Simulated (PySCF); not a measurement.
Finite-field polarisability of Sn⁺ (tin, charge +1)

[Kr] 4d10 5s2 5p1, 2P determinant. All numbers are calculated (PySCF 2.14, the spin-free X2C one-electron Hamiltonian (Gaussian nucleus), in aug-cc-pwCVTZ-DK3 (10s9p7d4f1g, 109 functions)). Frozen: [Kr] 4d10. Energy changes in a uniform field (μhartree):

| axis | F (au) | HF | MP2 | CCSD | CCSD(T) |
| --- | --- | --- | --- | --- | --- |
| x | 0.0027 | -100.719 | -99.006 | -98.307 | -98.301 |
| x | 0.0054 | -402.965 | -396.118 | -393.318 | -393.297 |
| y | 0.0025 | -99.455 | -98.014 | -97.771 | -97.796 |
| y | 0.005 | -398.173 | -392.412 | -391.432 | -391.531 |

By symmetry the remaining axis equals x.

Task: Derive α along x at CCSD(T) from the two fields.

Result: With ΔE = −αF²/2 − γF⁴/24, α = −(16 ΔE(F) − ΔE(2F))/(6F²) = 26.97 bohr³.

Task: And the mean polarisability at each level?

Result: The components xx, yy, zz at CCSD(T) are 26.97, 31.29, 26.97, the third axis being equal by symmetry to one of the two computed. Means: HF 29.03, MP2 28.56, CCSD 28.40, CCSD(T) 28.41 bohr³.
